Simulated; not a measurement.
Fractional charge and spin in the 7s shell of radium: the spin-up occupation runs from 0 to 1 and the spin-down occupation from 0 to 1; the fullest corner is Ra, [Rn] 7s(up 1, down 1). Calculated with a radial shooting solver on a logarithmic mesh with Libxc functionals: scalar-relativistic Kohn-Sham, PBE, spin-polarised, spherical densities, point nucleus. Energy (eV) minus the two flat planes that join the four corners (they meet along the diagonal where the two added fractions sum to one electron); zero is where a piecewise linear energy would lie.

\begin{tabular}{lrrrrr}
down \ up & 0 & 0.25 & 0.5 & 0.75 & 1 \\ \hline
0 & 0.000 & -0.445 & -0.589 & -0.438 & 0.000 \\
0.25 & -0.445 & -0.545 & -0.357 & 0.116 & -0.386 \\
0.5 & -0.589 & -0.357 & 0.152 & -0.314 & -0.512 \\
0.75 & -0.438 & 0.116 & -0.314 & -0.477 & -0.381 \\
1 & 0.000 & -0.386 & -0.512 & -0.381 & 0.000 \\
\end{tabular}

Corners above the fullest one (they belong to Ra+ and the next ion): (up 1, down 0) 5.294 eV, (up 0, down 1) 5.294 eV, (up 0, down 0) 15.593 eV. With half an added electron in each spin the energy lies 0.152 eV from the planes (fractional-spin error, the static-correlation error of a stretched bond), and with half an added electron in spin up alone -0.589 eV (fractional-charge error). For a frontier s shell over closed shells the exact functional lies on the planes.

Run times: 15 timed runs behind this took 0.29 to 0.31 s of wall time each (median 0.3 s), on one thread (processor not recorded).
